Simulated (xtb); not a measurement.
C3H8Si, singlet, at the geometry of the source list.

Input for xtb:
```
$ xtb mol.xyz --gfn 0 --chrg 0 --uhf 0 --json

# file mol.xyz
12

C      0.73080000     0.28530000     0.78140000
C      0.81290000    -0.81900000    -0.29210000
Si    -0.98180000    -0.45530000    -0.84250000
C     -0.56640000     0.99130000     0.33690000
H      1.60120000     0.94110000     0.80280000
H      0.61410000    -0.14870000     1.77440000
H      1.56060000    -0.59170000    -1.05070000
H      1.04610000    -1.80480000     0.10510000
H     -1.98680000    -1.39520000    -0.34160000
H     -1.21750000    -0.14490000    -2.25260000
H     -0.36160000     1.93100000    -0.17410000
H     -1.25170000     1.21090000     1.15310000
```

Question: What does this run give for the HOMO-LUMO gap, total energy, partial charges in atom order?

Answer: 
| Quantity | Value |
|---|---|
| HOMO-LUMO gap | 4.89 eV |
| total energy | -12.5819 Eh |
| partial charges in atom order | C1 0.02, C2 -0.43, Si3 0.52, C4 -0.43, H5 0.04, H6 0.04, H7 0.12, H8 0.12, H9 -0.12, H10 -0.12, H11 0.12, H12 0.12 |
